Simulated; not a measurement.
Consider the ligand exchange at a B–C bond: `C=C([SiH3])BN` + `N=CO` → `NB/N=C/O` + `C=C[SiH3]`.

Calculated with an electronic-structure code (gas phase, PBE0-D4/def2-TZVP geometries, no zero-point term in ΔE). CCSD(T)/CBS adds triple-zeta CCSD(T) − MP2 to the extrapolated MP2 energy (def2 sets, frozen cores). This one scheme is used for every species. Each species was taken in one conformer, which may not be the lowest.

| species | SCS-MP2/def2-TZVPP energy (Eh) |
| --- | --- |
| `C=C([SiH3])BN` | -449.33447 |
| `N=CO` | -169.58345 |
| `NB/N=C/O` | -250.29247 |
| `C=C[SiH3]` | -368.64458 |

Q: Work out ΔE.

A: ΔE = (-250.29247) + (-368.64458) − (-449.33447) − (-169.58345) = -0.01913 Eh = -50.2 kJ/mol. CCSD(T)/CBS gives -47.5 kJ/mol.

Largest T1 diagnostic among the species: 0.015.

At CCSD(T), def2-SVP lies −7.3 kJ/mol from the extrapolated value and def2-TZVPP −0.7 kJ/mol. In def2-TZVPP, CCSD(T) changes the Hartree–Fock value by +15.7 kJ/mol (the triples alone add +1.7 kJ/mol) and MP2 changes it by +14.8 kJ/mol. Leaving LDA and LC-ωPBE aside and taking each functional with its dispersion term where it has one, the values, not all of them listed here, spread over 10.4 kJ/mol, from B2PLYP to revPBE-D4.

Wall-clock times of runs on species here (6 to 13 atoms): revPBE-D4/def2-TZVPP single point (4 runs), 0.75 to 2.5 s each; PBE0-D4/def2-TZVP vibrational analysis (4 runs), 23 s to 3.3 min each. They ran on 2 to 4 threads of Arm Neoverse V1 or Arm Neoverse V2 (where recorded). Some hosts were shared, so the times are rough. The program was a development build.
